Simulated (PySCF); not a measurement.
Pm(OCH3)3 at several levels of theory

Computed with PySCF 2.14.0 (density fitting, no spin-orbit coupling) at the geometry relaxed with PBE:

```xyz
16
Pm(OCH3)3 (singlet in the valence; each metal's 4f electrons, 4 of them, lie in its core potential, out of spins and levels)
Pm    0.0000    0.0000   -0.0196
O     2.1300    0.0048   -0.0032
C     3.5211   -0.0010    0.0119
H     3.9506    0.3037   -0.9738
H     3.9367    0.7063    0.7710
H     3.9395   -1.0109    0.2461
O    -1.0692    1.8423   -0.0032
C    -1.7597    3.0499    0.0119
H    -2.2383    3.2695   -0.9738
H    -2.5800    3.0562    0.7710
H    -1.0943    3.9172    0.2461
O    -1.0609   -1.8471   -0.0032
C    -1.7615   -3.0489    0.0119
H    -1.7123   -3.5732   -0.9738
H    -1.3567   -3.7624    0.7710
H    -2.8452   -2.9063    0.2461
```

| level | basis | state | HOMO (eV) | gap (eV) | charge on Pm1 (e) | population of f-type functions on Pm1 (polarisation alone where 4f lies in the core) | dipole about the centre of mass (D) | largest force component (eV/Å) |
| --- | --- | --- | --- | --- | --- | --- | --- | --- |
| PBE | Pm lcecp-1-SVP with ECP50, O def2-SVP, C def2-SVP, H def2-SVP | singlet | -5.38 | 3.21 | 1.05 | 0.10 | 0.11 | 0.01 |
| r2SCAN | the same | singlet | -5.69 | 3.94 | 1.23 | 0.09 | 0.11 | 0.26 |
| revPBE | the same | singlet | -5.34 | 3.27 | 1.08 | 0.10 | 0.11 | 0.15 |
| TPSS | the same | singlet | -5.48 | 3.56 | 1.15 | 0.10 | 0.11 | 0.40 |
| PBE | Pm lcecp-1-TZVP with ECP50, O def2-TZVP, C def2-TZVP, H def2-TZVP | singlet | -5.56 | 3.33 | 1.44 | 0.11 | 0.11 | 0.62 |

In the lcecp rows the 4f levels are missing from HOMO and gap, and the state counts the valence alone.

Charges are Mulliken's, which hang on the basis. The relaxation used the grid (50, 194), these runs (75, 302) or, all-electron (x2c bases, spin-free X2C Hamiltonian), (99, 590).

Problem. What does B3LYP with Pm lcecp-1-SVP with ECP50, O def2-SVP, C def2-SVP, H def2-SVP give here?

Solution. state singlet, HOMO (eV) -6.65, gap (eV) 4.85, charge on Pm1 (e) 1.20, population of f-type functions on Pm1 (polarisation alone where 4f lies in the core) 0.10, dipole about the centre of mass (D) 0.11, largest force component (eV/Å) 0.26. Time: 12 s on 4 threads of AMD EPYC 7R43 64-Core Processor (Zen 3), with other jobs on the host, from an already converged density.

In the first row's basis the gap widens with exact exchange: 3.2 to 3.9 eV for PBE, revPBE, TPSS, r2SCAN (none); 4.9 eV for B3LYP (a fixed share).

A frequency check found unstable modes (4, the lowest at -38 cm⁻¹), so the relaxed geometry is a saddle point, or these are noise. An lcecp potential fixes the number of 4f electrons, so in runs with it no electron can move into or out of that shell.
